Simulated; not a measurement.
Exchange energies: the exact (Fock) value of the Kohn-Sham orbitals and density-functional approximations, as 100 (|E| - |E exact|)/|E exact|, negative where the magnitude is too small. Species: Cr+ [Ar] 3d5; Bh [Rn] 5f14 6d5 7s2. Calculated with a radial shooting solver on a logarithmic mesh with Libxc functionals: non-relativistic Kohn-Sham, exchange-only PBE, spin-polarised, spherical densities, point nucleus. Every spin shell is full or empty, so the densities are truly spherical. Functionals are evaluated on that one density, not self-consistently.

| functional | Cr+ | Bh |
|---|---|---|
| exact (hartree) | -47.4924 | -552.998 |
| LDA | -6.52 | -3.33 |
| PBEsol | -2.79 | -1.60 |
| RPBE | +0.14 | -0.24 |
| PW86 | +0.52 | -0.48 |
| WC | -1.04 | -0.55 |
| SOGGA | -2.82 | -1.60 |
| EV93 | +0.76 | -0.58 |
| SCAN | +0.42 | -0.03 |
| r2SCAN | +0.16 | -0.25 |
| MS2 | +0.02 | -0.69 |
| Tao-Mo | -0.20 | -0.83 |
| MVS | +0.06 | +0.02 |

Run times: of two timed runs behind this, the shorter took 0.16 s of wall time and the longer 0.39 s, on one thread (processor not recorded).
